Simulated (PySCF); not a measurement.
Work out the structure from these simulated measurements.

Formula: C5H8F3N.

| Item | Value |
| --- | --- |
| NMR, other nuclei | isotropic shieldings of nuclei other than C and H, by class: 220 (1 N), 279 (1 F), 299 (1 F), 366 (1 F) ppm [GIAO PBE0/pcSseg-1] |
| 13C NMR | chemical shifts (computed TMS as zero) by class: 168.2 (1 C), 137.0 (1 C), 52.5 (1 C), 39.9 (1 C), 33.4 (1 C) ppm [GIAO PBE0/pcSseg-1] |
| Dipole | 3.00 D [PBE0/def2-SVPD] |
| 1H NMR | chemical shifts (computed TMS as zero) by class: 2.76 (2 H), 2.65 (3 H), 2.40 (2 H), -0.48 (1 H) ppm [GIAO PBE0/pcSseg-1] |
| UV, strongest line | among the 6 lowest singlet transitions: S4 at 6.70 eV (185 nm, f = 0.021) [TDDFT PBE0/def2-SVPD] |
| Rotational structure | rotational constants A, B, C: 2.236, 0.966, 0.842 GHz [GFN2-xTB] |
| Triplet | lowest triplet excitation (Tamm–Dancoff): 4.48 eV [TDA PBE0/def2-SVPD] |

Gas-phase values; electronic properties from PySCF, density fitting. Levels stand in brackets. NMR shifts are as computed; neighbouring signals can stand in another order in a measured spectrum. Geometry: GFN2-xTB, one conformer, isolated molecule. Each NMR value is the plain mean over a class of atoms that symmetry, rotation or inversion makes alike.

Question: Propose a structure and show how it fits.

Answer: Numbering: `[CH3:1][NH:2][CH2:3][CH2:4][C:5]([F:6])=[C:7]([F:8])[F:9]`. Its formula, C5H8F3N, gives 1 degree of unsaturation: 0 rings and 1 π bond in the structure found. 5 carbons fall into 5 classes; from least to most shielded: =CF2 carbon [C7] (168.2 ppm), vinylic C–F carbon [C5] (137.0 ppm), sp3 carbon bound to nitrogen [C3] (52.5 ppm), N-methyl carbon [C1] (39.9 ppm), allylic carbon [C4] (33.4 ppm). Hydrogen classes from least to most shielded: 2 H on an sp3 carbon bound to nitrogen, C3 (2.76 ppm), 3 H on an N-methyl carbon, C1 (2.65 ppm), 2 H on an allylic carbon, C4 (2.40 ppm), 1 H on a secondary amine nitrogen, N2 (-0.48 ppm). The other shieldings belong to: 220 ppm, secondary amine nitrogen [N2]; 279 ppm, vinyl fluorine [F9]; 299 ppm, vinyl fluorine [F8]; 366 ppm, vinyl fluorine [F6]. The optimised geometry has point group C1 and is an asymmetric top. Structure: `CNCCC(F)=C(F)F`. Computed isomers that give other values at the same levels: `CN[C@H](C)C(F)=C(F)F` (13C chemical shifts (computed TMS as zero) by class: 167.2 (1 C), 136.2 (1 C), 56.8 (1 C), 36.4 (1 C), 20.6 (1 C) ppm); `CC(C)=NCC(F)(F)F` (13C chemical shifts (computed TMS as zero) by class: 176.7 (1 C), 134.8 (1 C), 56.9 (1 C), 33.7 (1 C), 19.0 (1 C) ppm); `[H]/N=C(\CCC)C(F)(F)F` (13C chemical shifts (computed TMS as zero) by class: 174.9 (1 C), 129.8 (1 C), 37.9 (1 C), 19.7 (1 C), 15.5 (1 C) ppm). The assignments are read from this structure; whether some other isomer fits the data as well wasn't checked.

Conformer computed: `[CH3:1][NH:2][CH2:3][CH2:4][C:5]([F:6])=[C:7]([F:8])[F:9]`: C1–N2–C3–C4 178°, N2–C3–C4–C5 -61°, C3–C4–C5–F6 -75°.

Wall time of the runs with 17 atoms in the input: TDDFT PBE0/def2-SVPD, 57 s; PBE0/pcSseg-1 NMR shielding (4 runs), 26 s to 1.8 min each. They ran on one thread of Arm Neoverse V2 (where recorded). Each time covers all that its run computed. Some hosts were shared with other jobs.
